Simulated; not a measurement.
The numbers below are computed, except where a source is named.
Q: Ionisation ladder of radium, from Ra V to Ra X. Each ion is in the ground configuration listed by NIST, and IE = E(next ion) - E(this ion). Level of theory: scalar-relativistic Kohn-Sham, LDA (Slater exchange, Perdew-Wang correlation), spin-polarised, spherical densities, finite nucleus; open shells are filled with parallel spins first (spin-orbit coupling, left out, can overturn this in heavy ions); Fermi nuclear charge, rms radius 5.7211 fm (a radial shooting solver on a logarithmic mesh with Libxc functionals).

| species | configuration | IE, Delta-SCF (eV) | -e(HOMO) (eV) | HOMO |
|---|---|---|---|---|
| Ra V | [Hg] 6p4 | 54.773 | 49.448 | 6p down |
| Ra VI | [Hg] 6p3 | ? | 62.655 | 6p up |
| Ra VII | [Hg] 6p2 | 80.119 | 74.257 | 6p up |
| Ra VIII | [Hg] 6p1 | ? | 86.102 | 6p up |
| Ra IX | [Hg] | 128.55 | 121.64 | 6s |
| Ra X | [Xe] 4f14 5d10 6s1 | ? | 136.88 | 6s up |

Estimate the withheld Delta-SCF values.

A: Ra VI: 68.393 eV (NIST 64); Ra VIII: 92.012 eV (NIST 97); Ra X: 143.93 eV (NIST 140).

Cost: 7 timed runs behind this took 0.34 to 5.5 s of wall time each (median 0.36 s), on one thread (processor not recorded).
